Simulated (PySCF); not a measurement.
Spectra and structures to be paired. Computed with PySCF, TDDFT PBE0/def2-SVPD, vertical, gas phase, core orbitals frozen in the response. Geometries: PBE0-D3(BJ)/def2-SVP; one conformer of each isolated species. Triplets are in the Tamm–Dancoff approximation. Relativistic effects are left out although some hold elements past zinc.

A. `[SiH3]CB1CCCC1`
B. `C#C[SiH2]SC`
C. `C=[CH][Ge]([CH3])([CH3])[CH3]`

Lowest singlet levels (six at most, fewer where fewer were computed) with oscillator strengths:

1. 5.15 eV (f 0.013); 5.71 eV (f 0.004); 5.86 eV (f 0.003); 5.95 eV (f 0.003); 6.18 eV (f 0.013); 6.29 eV (f 0.001); T1 4.71 eV
2. 5.83 eV (f 0.001); 6.38 eV (f 0.036); 7.19 eV (f 0.033); 7.22 eV (f 0.004); 7.47 eV (f 0.080); 7.58 eV (f 0.024)
3. 6.26 eV (f 0.005); 6.68 eV (f 0.185); 6.93 eV (f 0.004); 7.01 eV (f 0.083); 7.54 eV (f 0.055); 7.62 eV (f 0.006); T1 4.15 eV

Task: Match each spectrum to its molecule.

Result: 1 = B, 2 = A, 3 = C.
- A: S1 at 5.83 eV, HOMO→LUMO (98%); Löwdin shares by element: HOMO carbon 49% or more, boron 24% (atoms not listed hold the other 27%); LUMO boron 34%, carbon 22% or more, silicon 10% (atoms not listed hold the other 33%); HOMO -8.01 and LUMO -0.49 eV.
- B: S1 at 5.15 eV, HOMO→LUMO (96%); Löwdin shares by element: HOMO sulfur 71%, carbon 11% or more, silicon 8%; LUMO carbon 48% or more, silicon 20%, sulfur 16% (atoms not listed hold the other 17%); HOMO -7.03 and LUMO -0.62 eV.
- C: S1 at 6.26 eV, HOMO-1→LUMO (94%); Löwdin shares by element: HOMO carbon 69% or more, germanium 8% (atoms not listed hold the other 23%); LUMO carbon 69% or more, germanium 8%, hydrogen 5% or more (atoms not listed hold the other 18%); HOMO -7.50 and LUMO -0.20 eV.

Time and hardware: 3 timed runs behind this (TDDFT PBE0/def2-SVPD; inputs of 11 to 20 atoms) took 33 s to 1.8 min of wall time each, on one thread of Arm Neoverse N1 or Intel Xeon 6975P-C (where recorded). Some hosts were shared with other jobs.
